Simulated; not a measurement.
Someone proposes this structure and relaxes it. [Si(Me)2]+ (intended: bonds 6 C–H, 2 C–Si), every atom displaced at random, sigma 0.30 A.

```xyz
9

Si    -0.3789    -0.0707     1.4815
C      0.6275     1.1308     0.3310
H     -0.2775     2.6588     0.3380
H      0.5376     0.7066    -1.1874
H      1.8077     1.3660    -0.2398
C     -0.6586    -1.4014     0.1005
H      0.5326    -1.2366    -0.5765
H     -1.2012    -0.9308    -0.9031
H     -0.9892    -2.2228     0.6558
```
Charge +1, spin multiplicity 2.

Level of theory: PBE0/def2-TZVP, unrestricted as run.

After 17 energy evaluations the energy has fallen by 779.9 kJ/mol and the intended bonds are there. Against the start: Newly counted as bonds: C2–H3 (1.78 → 1.09 Å), C2–H4 (1.58 → 1.10 Å), C2–H5 (1.33 → 1.10 Å), C6–H7 (1.38 → 1.10 Å). The end point (C2): minimum.

Final geometry:
Distances (Å): Si1–C2 1.833, Si1–C6 1.833, C2–H3 1.090, C2–H4 1.097, C2–H5 1.100, C6–H7 1.097, C6–H8 1.101, C6–H9 1.090; angles (°): C2–Si1–C6 121.1, Si1–C2–H3 113.2, Si1–C2–H4 109.0, Si1–C2–H5 106.8, H3–C2–H4 110.7, H3–C2–H5 109.0, H4–C2–H5 108.0, Si1–C6–H7 109.1, Si1–C6–H8 106.8, Si1–C6–H9 113.1, H7–C6–H8 108.0, H7–C6–H9 110.7, H8–C6–H9 108.9.

At the end point <S²> = 0.75. Bonds are judged by distance (1.2 times the sum of covalent radii, 1.32 for bridging hydrogen, 1.5 where pieces are held stiffly; atoms across a flat four-ring of two O, N, S or halogen bridges, and doubly bridged s-block atoms, are not joined).
